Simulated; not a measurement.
An input meant for the cluster SiTe2 (charge 0, singlet; atoms displaced at random, 0.08 Å in each coordinate).

```yaml
crystal:
  periodic: [false, false, false]
  atoms:
    - {symbol: Si, position_ang: [-0.585995, 1.203099, 0.324534]}
    - {symbol: Te, position_ang: [0.656115, -0.721482, 1.274027]}
    - {symbol: Te, position_ang: [-0.184887, -0.318506, -1.583822]}
basis:
  gaussian: {orbitals: def2-SVP}
magnetization: {spin_polarized: true, initial_magnetization: 0}
hamiltonian: {xc: {name: HF}}
correlation: {active_space: {window: {electrons: 6, orbitals: 2}}}
scf: {omitted_lower_state_checks: [starts]}
output: {forces: true}
```

```sh
$ dft run in.yaml --threads 4 --pin off --events-out ev --progress --plain --max-ram 3916MiB
```

Predict how the program answers.

The input was rejected before any iteration.
```
Error: invalid value for `correlation.active_space`: it starts from restricted Hartree–Fock orbitals; set hamiltonian.xc: hf without magnetization.spin_polarized
```

Time and hardware: the run behind this (3 atoms in its input) lasted 0.05 s of wall time on 4 threads of AMD EPYC 9R45. The host was shared with other jobs. The program was a development build.
